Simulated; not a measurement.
Values are calculated unless marked as measured or tabulated.
Problem. Species: Am17+. Configuration: [Xe] 4f14 5d10. Code: a radial shooting solver on a logarithmic mesh with Libxc functionals. Model: scalar-relativistic Kohn-Sham, LB94 model potential, spin-polarised, spherical densities, finite nucleus; Fermi nuclear charge, rms radius 5.9048 fm. Some entries of the table are withheld. Estimate them.

| orbital | occ. | eigenvalue (eV) | <1/r> (bohr^-1) |
|---|---|---|---|
| 1s | 2 | -126121.5 | 130.1 |
| 2s | 2 | -24175.19 | (1) |
| 2p | 6 | (2) | 25.21 |
| 3s | 2 | -6429.014 | 11.28 |
| 3p | 6 | -5259.878 | 9.754 |
| 3d | 10 | (3) | 9.018 |
| 4s | 2 | -1917.592 | 4.931 |
| 4p | 6 | -1536.779 | (4) |
| 4d | 10 | -1168.816 | (5) |
| 4f | 14 | -785.6984 | 3.572 |
| 5s | 2 | -682.2330 | 2.298 |
| 5p | 6 | -558.2137 | 1.987 |
| 5d | 10 | -430.8608 | 1.708 |

Solution. 
(1) 2s <1/r> (bohr^-1): 30.70
(2) 2p eigenvalue (eV): -19931.52
(3) 3d eigenvalue (eV): -4290.967
(4) 4p <1/r> (bohr^-1): 4.306
(5) 4d <1/r> (bohr^-1): 3.898

Timing: the run behind this took 0.34 s (wall time) on one thread (processor not recorded).
